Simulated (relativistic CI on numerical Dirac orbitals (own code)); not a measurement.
## Electric-dipole transitions in Lv¹⁰⁹⁺

These numbers are calculated, not measured: Dirac-Coulomb-Breit CI, orbitals from a KLI potential per configuration, a model potential for QED, unscaled Slater integrals (own radial code, finite nucleus).

Configurations in the expansion (outside the closed core 1s2): 2s2.2p3, 2s.2p4, 2p5, 2s2.2p2.3s, 2s2.2p2.3p, 2s2.2p2.3d, 2p4.3s, 2s.2p3.3s, 2p4.3p, 2s2.2p2.4s, 2p4.3d, 2s2.2p2.4p, 2s2.2p.3s2, 2s.2p3.3p, 2s2.2p2.4d, 2s2.2p2.4f, 2s2.2p.3s.3p, 2s.2p3.3d, 2s2.2p.3s.3d, 2s2.2p2.5s, 2s2.2p2.5p, 2s2.2p.3p2, 2s2.2p2.5d, 2s2.2p2.5f, 2s2.2p2.5g, 2s2.2p.3p.3d, 2s2.2p.3d2, 2s.2p2.3s2, 2s.2p3.4s, 2s.2p2.3s.3p, 2s.2p3.4p, 2s.2p3.4d, 2s.2p3.4f, 2s.2p2.3s.3d, 2s.2p2.3p2, 2s.2p2.3p.3d. Levels of other configurations are missing.

```tsv
λ vac (nm)	Lower	Upper	A (s⁻¹)	E lower (eV)	E upper (eV)
0.03252	2s2.2p3 2P°_3/2 [1]	2s2.2p2.3d 2D_3/2 [63]	1.14e+16	0.0	38120.8
0.03253	2s2.2p3 2P°_3/2 [1]	2s2.2p2.3d 2D_5/2 [62]	1.46e+16	0.0	38115.4
0.03595	2s2.2p3 2D°_5/2 [3]	2s.2p3.3p 2F_7/2 [201]	4.72e+15	13679.3	48163.0
0.03602	2s2.2p3 2P°_3/2 [1]	2s.2p3.3p 2D_5/2 [36]	4.81e+15	0.0	34419.7
0.03721	2s2.2p3 2D°_5/2 [3]	2s2.2p2.4d 2F_7/2 [132]	5.12e+15	13679.3	46997.3
0.04904	2s.2p4 4P_5/2 [5]	2s.2p3.3d 2F°_7/2 [92]	2.69e+15	14256.2	39539.8
0.04918	2s2.2p3 4S°_3/2 [2]	2s2.2p2.3d 4P_5/2 [83]	1.34e+16	13671.4	38879.8
0.04919	2s2.2p3 2D°_5/2 [3]	2s2.2p2.3d 2F_7/2 [84]	1.53e+16	13679.3	38882.3
0.04922	2s2.2p3 4S°_3/2 [2]	2s2.2p2.3d 2P_3/2 [81]	6.20e+15	13671.4	38858.8
0.04924	2s2.2p3 2D°_5/2 [3]	2s2.2p2.3d 2F_5/2 [82]	5.51e+15	13679.3	38858.9
0.04934	2s.2p4 4P_5/2 [5]	2s.2p3.3d 4D°_7/2 [89]	1.27e+16	14256.2	39384.6
0.04935	2s.2p4 4P_5/2 [5]	2s.2p3.3d 2D°_5/2 [88]	7.19e+15	14256.2	39380.9
0.04938	2s2.2p3 2P°_1/2 [4]	2s2.2p2.3d 2P_1/2 [86]	9.61e+15	13803.9	38913.9
0.04938	2s2.2p3 2P°_1/2 [4]	2s2.2p2.3d 2D_3/2 [85]	9.52e+15	13803.9	38910.3
0.04939	2s2.2p3 2P°_3/2 [1]	2s2.2p2.3d 2D_5/2 [12]	9.53e+15	0.0	25104.6
0.04939	2s.2p4 2S_1/2 [6]	2s.2p3.3d 2P°_3/2 [94]	6.34e+15	14473.6	39574.4
0.04942	2s.2p4 2P_3/2 [7]	2s.2p3.3d 2D°_5/2 [93]	1.33e+16	14478.5	39565.0
0.08512	2s2.2p3 4S°_3/2 [2]	2s.2p4 2P_1/2 [17]	2.54e+15	13671.4	28237.5
0.08520	2s2.2p3 2D°_5/2 [3]	2s.2p4 2D_3/2 [16]	2.39e+15	13679.3	28232.2
0.08563	2s2.2p3 2P°_3/2 [1]	2s.2p4 2P_3/2 [7]	2.98e+15	0.0	14478.5
0.08574	2s2.2p2.3d 2D_5/2 [12]	2s.2p3.3d 2D°_5/2 [93]	1.96e+15	25104.6	39565.0
0.08579	2s2.2p2.4f 2F°_7/2 [25]	2s.2p3.4f 2G_9/2 [192]	1.96e+15	33392.3	47844.6
0.08579	2s2.2p2.3d 2D_3/2 [11]	2s.2p3.3d 2F°_5/2 [77]	2.03e+15	24339.5	38791.3
0.08589	2s2.2p2.3d 2D_5/2 [12]	2s.2p3.3d 2F°_7/2 [92]	2.02e+15	25104.6	39539.8
0.08591	2s2.2p2.3p 2P°_3/2 [10]	2s.2p3.3p 2D_5/2 [72]	1.95e+15	24197.8	38629.2
0.08600	2s.2p4 2P_3/2 [7]	2p5 2P°_3/2 [18]	2.92e+15	14478.5	28895.0
0.08618	2s2.2p3 2D°_5/2 [3]	2s.2p4 2D_5/2 [15]	1.37e+15	13679.3	28066.6
0.08631	2s2.2p3 4S°_3/2 [2]	2s.2p4 4P_3/2 [14]	1.41e+15	13671.4	28036.8
0.13733	2s2.2p2.3p 2P°_3/2 [10]	2s2.2p2.4d 2D_5/2 [23]	9.97e+14	24197.8	33226.4
0.13898	2s2.2p2.3d 2G_7/2 [60]	2s2.2p2.4f 2H°_9/2 [139]	2.04e+15	38095.2	47016.2
0.13921	2s.2p3.3d 2F°_7/2 [70]	2s.2p3.4f 2G_9/2 [170]	2.04e+15	38611.2	47517.7
0.13921	2s2.2p2.3d 2D_3/2 [11]	2s2.2p2.4f 2F°_5/2 [24]	2.04e+15	24339.5	33245.9
0.14893	2s.2p3.3d 4F°_9/2 [87]	2s.2p3.4f 4G_11/2 [177]	2.02e+15	39338.0	47663.1
0.14897	2s2.2p2.3d 2G_9/2 [80]	2s2.2p2.4f 2H°_11/2 [151]	2.02e+15	38839.0	47162.0
0.14898	2s2.2p2.3d 4D_7/2 [79]	2s2.2p2.4f 4G°_9/2 [148]	1.62e+15	38833.7	47156.1
0.14929	2s.2p3.3d 2F°_7/2 [92]	2s.2p3.4f 2G_9/2 [192]	2.02e+15	39539.8	47844.6
0.14960	2s2.2p2.3d 2D_5/2 [12]	2s2.2p2.4f 2F°_7/2 [25]	2.01e+15	25104.6	33392.3
0.14976	2s.2p3.3d 4D°_7/2 [89]	2s.2p3.4f 4F_9/2 [178]	1.76e+15	39384.6	47663.3
0.29421	2s2.2p2.3s 4P_1/2 [8]	2s2.2p2.3p 2P°_3/2 [10]	2.38e+14	19983.7	24197.8
0.29552	2s2.2p2.3s 2D_5/2 [27]	2s2.2p2.3p 2F°_7/2 [52]	2.33e+14	33720.8	37916.3
0.29934	2s2.2p2.4d 2D_3/2 [22]	2s2.2p2.5f 2F°_5/2 [47]	3.60e+14	32898.1	37040.0
0.31878	2s2.2p2.4d 2D_5/2 [23]	2s2.2p2.5f 2F°_7/2 [48]	3.78e+14	33226.4	37115.7
0.32030	2s2.2p2.4f 2F°_5/2 [24]	2s2.2p2.5g 2G_7/2 [49]	6.22e+14	33245.9	37116.8
0.32901	2s2.2p2.4f 2F°_7/2 [25]	2s2.2p2.5g 2G_9/2 [50]	6.21e+14	33392.3	37160.6
0.72197	2s2.2p2.4s 4P_1/2 [19]	2s2.2p2.4p 2P°_3/2 [21]	5.60e+13	31125.3	32842.6
```

Terms are leading LS components. Brackets give the number of a level in order of energy, since labels repeat. The list gives strong lines, with weight on those to low levels, without lines whose two gauges differ by over a factor of 2.5, among the lowest 216 of 1461 levels, so that lines to higher ones, which can be the strongest, are missing. Levels whose partners in the same complex of configurations lie outside the list can be far off, and so can their lines. Rates are taken at the computed energies, electric ones in the length gauge.

At this charge energies of transitions that change n are usually good to better than 1 %, and those within a shell (Δn = 0) to a few per cent.

LS names give the leading component of a level, which can be under half, so a name can repeat, a term be missing and a line seem to break the LS rules.

Run time: the run behind this needed 5.5 s of wall time on one thread (processor not recorded).
